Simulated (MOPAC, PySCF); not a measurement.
CH$_{8}$Si$_{3}$, SMILES `C/[SiH]=[SiH]/[SiH3]`, neutral singlet in the gas phase. 

Z-matrix (Å, degrees):
```
Si
H 1 1.4843
C 1 1.8678 2 113.73
H 3 1.0908 1 110.47 2 -175.74
H 3 1.0926 4 108.82 1 -121.72
H 3 1.0931 4 108.49 5 -117.21
Si 1 2.1436 2 117.69 3 -166.92
H 7 1.4854 1 118.60 2 -176.82
Si 7 2.3106 8 120.21 1 -155.32
H 9 1.4867 7 106.80 8 171.46
H 9 1.4883 10 108.90 7 -120.61
H 9 1.4884 10 109.29 11 -117.52
```
Charge 0, multiplicity 1.

All levels are single points at this geometry (PBE0-D3(BJ)/def2-TZVP); Pople sets use spherical d functions. Orbital energies aren't observables, and empty levels follow the basis.

PM7 in MOPAC gives gap (eV) = 6.38.

**Question.** Estimate the gap (eV) from each of these levels: PBE-D3(BJ)/def2-TZVP in PySCF; PBE0-D3(BJ)/def2-TZVP in PySCF; B3LYP/3-21G in PySCF; B3LYP/6-311+G** in PySCF; BP86/6-31G* in PySCF; M06-2X/6-31G* in PySCF; PBE/6-31G* in PySCF; HF/3-21G in PySCF; HF/6-31G* in PySCF; HF/STO-3G in PySCF; AM1 in MOPAC; PM6 in MOPAC.

**Answer.** 
| level | gap (eV) |
|---|---|
| PBE-D3(BJ)/def2-TZVP in PySCF | 2.60 |
| PBE0-D3(BJ)/def2-TZVP in PySCF | 4.10 |
| B3LYP/3-21G in PySCF | 3.93 |
| B3LYP/6-311+G** in PySCF | 3.78 |
| BP86/6-31G* in PySCF | 2.65 |
| M06-2X/6-31G* in PySCF | 5.59 |
| PBE/6-31G* in PySCF | 2.65 |
| HF/3-21G in PySCF | 8.61 |
| HF/6-31G* in PySCF | 8.58 |
| HF/STO-3G in PySCF | 9.90 |
| AM1 in MOPAC | 6.41 |
| PM6 in MOPAC | 5.73 |
